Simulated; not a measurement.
Molecular dynamics of CH$_{8}$BNS

The input (input.yaml):

```yaml
crystal:
  periodic: [false, false, false]
  atoms:
    - { symbol: B, position_ang: [0.011428, 0.287197, 0.080429] }
    - { symbol: H, position_ang: [-0.168484, -0.457498, 1.144875] }
    - { symbol: "N", position_ang: [1.42317, 0.118009, -0.295289] }
    - { symbol: H, position_ang: [1.671179, -0.853363, -0.455174] }
    - { symbol: H, position_ang: [1.66613, 0.639563, -1.131764] }
    - { symbol: C, position_ang: [-1.293072, 0.140205, -0.817183] }
    - { symbol: H, position_ang: [-1.364745, -0.874616, -1.228453] }
    - { symbol: H, position_ang: [-2.226275, 0.340892, -0.277112] }
    - { symbol: H, position_ang: [-1.250629, 0.836643, -1.664114] }
    - { symbol: S, position_ang: [-0.166258, 2.139298, 1.041572] }
    - { symbol: H, position_ang: [1.128997, 2.19271, 1.406234] }
    - { symbol: H, position_ang: [-0.201442, 0.556158, 1.458376] }
basis:
  gaussian: { orbitals: "6-31G*" }
hamiltonian:
  xc: pbe0
  dispersion: d4
md:
  timestep: 0.5
  n_steps: 200
  ensemble: nve
  temperature: 100.0
  initial_velocities: maxwell_boltzmann
  seed: 9483
```

Command:

```bash
$ dft run input.yaml --threads 1 --pin off --max-ram 2048MiB --backend cpu --events-out ev --progress --plain --runs-dir out
```

It starts at the highest image of a converged band, a first-order saddle point between two minima.

Output, in part (step lines, the closing report, with atoms numbered from 0):

```
md step     0: t =     0.00 fs  T =   100.0 K  F+E_penalty+E_count = -14160.27538402 eV  E_kin = 0.129260 eV  conserved = -14160.14612402 eV  (26 SCF iters)
md step     1: t =     0.50 fs  T =    97.1 K  F+E_penalty+E_count = -14160.27162718 eV  E_kin = 0.125565 eV  conserved = -14160.14606177 eV  (24 SCF iters)
md step     2: t =     1.00 fs  T =    89.5 K  F+E_penalty+E_count = -14160.26154709 eV  E_kin = 0.115674 eV  conserved = -14160.14587270 eV  (24 SCF iters)
md step     3: t =     1.50 fs  T =    79.3 K  F+E_penalty+E_count = -14160.24813412 eV  E_kin = 0.102507 eV  conserved = -14160.14562715 eV  (23 SCF iters)
md step     4: t =     2.00 fs  T =    69.5 K  F+E_penalty+E_count = -14160.23523188 eV  E_kin = 0.089808 eV  conserved = -14160.14542420 eV  (23 SCF iters)
md step     5: t =     2.50 fs  T =    62.4 K  F+E_penalty+E_count = -14160.22600812 eV  E_kin = 0.080663 eV  conserved = -14160.14534509 eV  (23 SCF iters)
md step     6: t =     3.00 fs  T =    59.0 K  F+E_penalty+E_count = -14160.22170925 eV  E_kin = 0.076297 eV  conserved = -14160.14541207 eV  (23 SCF iters)
md step     7: t =     3.50 fs  T =    58.6 K  F+E_penalty+E_count = -14160.22131695 eV  E_kin = 0.075738 eV  conserved = -14160.14557902 eV  (23 SCF iters)
[... lines left out ...]
Total energy: -14161.36345340 eV, -520.4205079955 hartree
Atom 0 at     0.146472    -0.722003    -0.518428 Å, force    -0.467649    -1.324130     1.447818 eV/Å
Atom 1 at     0.197803    -1.807041     0.038476 Å, force    -0.249487     0.140895    -0.101683 eV/Å
Atom 2 at     1.423086    -0.191631    -0.617046 Å, force     0.556953     0.543248    -0.819303 eV/Å
Atom 3 at     2.222328    -0.812766    -0.516132 Å, force    -0.237377     0.412423     0.201699 eV/Å
Atom 4 at     1.633377     0.647219    -1.147806 Å, force     0.090294    -0.083624     0.041765 eV/Å
Atom 5 at    -1.227856    -0.226186    -1.082770 Å, force     0.954405     0.347489    -1.217329 eV/Å
Atom 6 at    -1.567053    -1.129258    -1.580762 Å, force    -0.433836    -0.388300    -0.242485 eV/Å
Atom 7 at    -2.077028     0.151604    -0.527642 Å, force     0.108047     0.087137     0.657465 eV/Å
Atom 8 at    -1.009844     0.468083    -1.905942 Å, force    -0.300267     0.301063     0.009768 eV/Å
Atom 9 at    -0.277555     2.749500     1.546587 Å, force    -0.025032     0.046982    -0.032284 eV/Å
Atom 10 at     0.747338     2.621507     2.414618 Å, force    -0.014845    -0.051120    -0.196845 eV/Å
Atom 11 at     0.423500     2.324705     0.473759 Å, force     0.018794    -0.032063     0.251414 eV/Å
Dipole moment:     0.543134     0.009853    -0.245923 e Å
```

The steps, from the saved trajectory:

```
time (fs)  T (K)  potential energy less start (eV)  conserved less start (meV/atom)
        0    100                             0.000                             0.00
        3     59                             0.054                             0.06
        6     43                             0.074                             0.04
        9     49                             0.066                             0.04
       12     69                             0.041                             0.05
       15     93                             0.010                             0.03
       18    113                            -0.016                             0.05
       21    170                            -0.090                             0.05
       24    255                            -0.200                             0.05
       27    372                            -0.351                             0.02
       30    470                            -0.478                             0.06
       33    616                            -0.667                             0.02
       36    737                            -0.823                             0.02
       39    817                            -0.926                             0.04
       42    900                            -1.034                             0.02
       45    961                            -1.113                             0.02
       48    968                            -1.122                             0.02
       51    899                            -1.033                             0.02
       54    809                            -0.916                             0.03
       57    763                            -0.857                             0.06
       60    798                            -0.902                             0.02
       63    824                            -0.935                             0.02
       66    830                            -0.942                             0.04
       69    865                            -0.989                             0.02
       72    929                            -1.071                             0.03
       75   1016                            -1.184                             0.02
       78   1044                            -1.220                             0.01
       81    993                            -1.155                             0.01
       84    907                            -1.043                             0.05
       87    875                            -1.001                             0.02
       90    847                            -0.965                             0.03
       93    848                            -0.966                             0.04
       96    878                            -1.006                             0.03
       99    919                            -1.058                             0.03
```

The run went to its last step. The conserved energy stayed within 0.066 meV per atom of its start (net change 0.022 meV per atom), so the integration is sound. The kinetic energy rose, since the run started high on the potential surface and went downhill. It ends in pieces (CH6BN + H2S), so much of that is their flight and rotation, not heat. A run of 0.1 ps of so small a system gives no equilibrium averages. The orbitals stay closed-shell, which can raise the energy where a bond breaks towards radicals; this wasn't checked here.

Between its relaxed ends the band would form B1–S10, H2–H12 and break B1–H2, S10–H12. These pairs go: B1–S10 2.09 → 4.06 Å, H2–H12 1.06 → 4.16 Å, B1–H2 1.31 → 1.22 Å, S10–H12 1.64 → 1.35 Å. In the last frame they stand as before the step (other bonds may differ from the relaxed reactants and products). Also parted: B1–H12 1.42 → 3.22 Å. It ends as CH6BN + H2S. Pairs count as bonded within 1.25 times the sum of covalent radii (0.12 Å more for H–H).

Last frame:

```xyz
12
Properties=species:S:1:pos:R:3
B 0.146 -0.722 -0.518
H 0.198 -1.807 0.038
N 1.423 -0.192 -0.617
H 2.222 -0.813 -0.516
H 1.633 0.647 -1.148
C -1.228 -0.226 -1.083
H -1.567 -1.129 -1.581
H -2.077 0.152 -0.528
H -1.010 0.468 -1.906
S -0.278 2.749 1.547
H 0.747 2.622 2.415
H 0.423 2.325 0.474
```

Run time: 6.5 min on 1 thread of Intel(R) Xeon(R) 6975P-C (Granite Rapids), on a shared host, peak memory 0.18 GiB.
